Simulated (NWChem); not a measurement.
# BH4OCl; SMILES of its parts BCl.O

```xyz
7

B      0.8292    -0.4397     0.0000
H      1.4144    -0.6451    -1.0391
H      1.4144    -0.6451     1.0391
Cl    -0.1418     1.1276     0.0000
O     -0.3435    -1.6020     0.0000
H     -0.9079    -1.4319    -0.7711
H     -0.9079    -1.4319     0.7711
```
Atoms are numbered in this order, from 1.

Program: NWChem. Geometry: optimised at PBE0/def2-SVP. B3LYP is NWChem's, with the RPA form of VWN correlation. Ions are spin-unrestricted doublets at the neutral geometry; other ion states weren't tried.

For level B3LYP/def2-SVP:

| Property | Value |
|---|---|
| vertical ionisation energy, ΔSCF (eV) | 10.01 |
| −ε(HOMO) (eV) | 7.12 |

Q: Estimate the same quantities for level Hartree-Fock/def2-SVP.

A: 
| Quantity | Result |
|---|---|
| vertical ionisation energy, ΔSCF (eV) | 9.66 |
| −ε(HOMO) (eV) | 10.78 |
